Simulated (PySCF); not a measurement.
Cost against size for one kind of job: GIAO PBE0/pcSseg-1 NMR shielding, non-relativistic, gas phase in PySCF; work: shieldings, ring-centre shieldings, charges and field gradients. Hardware: Arm Neoverse N1, one thread, shared host. Other jobs ran on the host; a repeat could differ by tens of per cent or more.

```tsv
species (SMILES)	atoms	electrons	basis functions	SCF cycles	wall time
FC(F)[C@@H]1CC[SiH2]1	15	64	166	13	39 s
F[C@@H]1CC[SiH2][C@H]1F	15	64	166	12	?
FB1CCCCC1	17	54	169	12	34 s
Cc1cc(C)nnn1	15	58	171	14	?
ClCC1=CC=CCC1	17	68	188	14	44 s
CB1CCC[S@@](=O)C1	19	70	198	14	66 s
Cc1cc(F)c(O)cc1F	16	74	200	14	57 s
CC#Cc1cccc(O)c1	18	70	210	14	?
CC(C)[C@@H]1CN[SiH2]C1	23	72	218	12	69 s
CS[Si@@H]1O[SiH2]O[Si@@H](N)O1	18	104	226	14	79 s
```

Question: Estimate the withheld figures.

Answer: `F[C@@H]1CC[SiH2][C@H]1F`: 39 s; `Cc1cc(C)nnn1`: 33 s; `CC#Cc1cccc(O)c1`: 55 s.
